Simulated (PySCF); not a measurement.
B2Cl3 (SMILES Cl[B]B(Cl)Cl), doublet, geometry from GFN2-xTB; BHANDHLYP/6-31G, TDA in PySCF.

This input is right and runs as meant.

The PySCF input:
```python
from pyscf import gto, scf, dft, tdscf

mol = gto.Mole()
mol.atom = '''
    Cl    2.643805   -0.421337   -0.066504
    B     1.047051   -0.166866   -0.026338
    B    -0.476968    0.076013    0.011998
    Cl   -1.169138    1.707000    0.045797
    Cl   -1.642338   -1.258941    0.024925
'''
mol.basis = '6-31g'
mol.charge = 0
mol.spin = 1
mol.verbose = 4
mol.build()

mf = dft.UKS(mol)
mf.xc = 'bhandhlyp'
mf.kernel()
td = mf.TDA()
td.nstates = 5
td.kernel()
td.analyze()
```

It converges to -1430.18701 Eh.

Edit:
```diff
 td.nstates = 5
+td.analyze()
 td.kernel()
-td.analyze()
```

Question: What does the program do after this edit?

Answer: td.analyze() was called ahead of td.kernel(). The run stops with an error: `TypeError: unsupported operand type(s) for *: 'NoneType' and 'float'`.

Edit:
```diff
 td = mf.TDA()
-td.nstates = 5
+td.nstate = 5
 td.kernel()
```

Question: Predict the outcome of the edited job.

Answer: td.nstate is no attribute, so the default of three states ran. The run ends without an error and gives excitation energies of 1.38, 4.89, 4.97 eV, where the correct input gives 1.38, 4.89, 4.97, 5.37, 5.48 eV.

Edit:
```diff
 '''
-mol.basis = '6-31g'
+mol.basis = 'sto-3g'
 mol.charge = 0
```

Question: What happens when this is run?

Answer: A minimal basis was used for excited states. The run ends without an error and gives excitation energies of 1.47, 5.08, 5.33, 5.79, 5.95 eV, where the correct input gives 1.38, 4.89, 4.97, 5.37, 5.48 eV.
